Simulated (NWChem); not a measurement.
|  | SMILES | formula | geometry optimised at |
|---|---|---|---|
| A | [NH2][CdH] | CdNH3 | PBE0/def2-SVP |
| B | [AlH]([S]C)[CH3] | C2H7AlS | B3LYP/6-31G* (spherical d) |
| C | FBS | BH2SF | PBE-D3(BJ)/def2-SVP |
| D | [OH2]->[Au][Cl] | AuH2OCl | PBE0/def2-SVP |

Q: Rank by dipole moment, lowest first, as NWChem gives it at PBE/def2-SVP; def2 core potentials past Kr. Flexible species stand in one conformer each, which need not be the lowest.

A: B (0.80 D), A (1.10 D), C (1.51 D), D (7.20 D)
